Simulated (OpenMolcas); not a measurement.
## Pa3+ in BaF2: curves along the breathing mode

Pa3+ with its 8 nearest fluoride ions, on the Ba site of BaF2 (a = 6.2001 Å, distance in the model lattice 2.685 Å). The rest of the host is ab initio model potentials to 7.6 Å and point charges beyond; the distance is set by hand and nothing relaxes, and no local charge compensation is placed. Ligand basis ANO-RCC-VDZP.

```yaml
Program: OpenMolcas
Method: CASSCF
Basis: ANO-RCC-VDZP [8s7p5d3f1g]
Scalar_Hamiltonian: DKH2, point nucleus
Active_space: 2 electrons in 7 orbitals (5f)
State_averaging: 2S+1 = 3 even, 21 roots; 2S+1 = 1 even, 28 roots kept (CI in the orbitals of an earlier block)
Spin-orbit_coupling: state interaction with AMFI integrals over the reference wave functions
```

Spin-free energies (labels of O, the rotations of Oh) in cm-1 above the lowest fitted minimum, as all ligands move together:

```tsv
R (Å)	3T1	3E	3T1(2)	3T2	3A2	1E	1T2
2.383	2490	2530	3890	4610	5750	6950	8170
2.439	140	180	1430	2150	3490	4650	5740
2.496	520	550	1700	2400	3950	5070	6050
2.552	3190	3220	4280	4950	6700	7780	8650
2.608	7820	7840	8800	9450	11380	12430	13220
2.664	14110	14130	15010	15610	17730	18750	19460
2.72	21850	21860	22670	23230	25510	26510	27150
```

Cubic fits give the following; the wavenumber is harmonic, with the mass of all moving ligands, small differences in it between states hang on the degree of the fit, a number in brackets counts states of one label, and the table is a selection of at most 14 states with clean curves.

```tsv
State	R0 (Å)	Breathing mode (cm-1)	Minimum (cm-1)
3T1	2.460	421	0
3E	2.460	421	30
3T1(2)	2.462	420	1250
3T2	2.462	419	1960
3A2	2.458	420	3380
1E	2.459	420	4530
1T2	2.461	420	5570
3T1(3)	2.466	421	6070
1T1	2.462	420	5920
3T2(2)	2.471	424	6720
1A1	2.464	418	7400
1E(2)	2.458	421	13870
1T2(2)	2.459	420	14910
1A2	2.458	420	16870
```

For an f ion spin-orbit coupling outweighs the ligand field, so these spin-free curves are not those of observable levels.

Without dynamic correlation the ligand-field splitting of an f shell can come out too small, at times by half. No measured value stands beside these numbers.

Time and hardware: 7 timed runs behind this (inputs of 21 atoms) needed 36 to 47 s of wall time each (median 42 s), on one thread of Arm Neoverse V1 or Arm Neoverse V2. Launch command: `OMP_NUM_THREADS=1 MOLCAS_MEM=2457 MOLCAS_PROJECT=a pymolcas a.inp > a.log`. The machines were shared, so the times are rough.
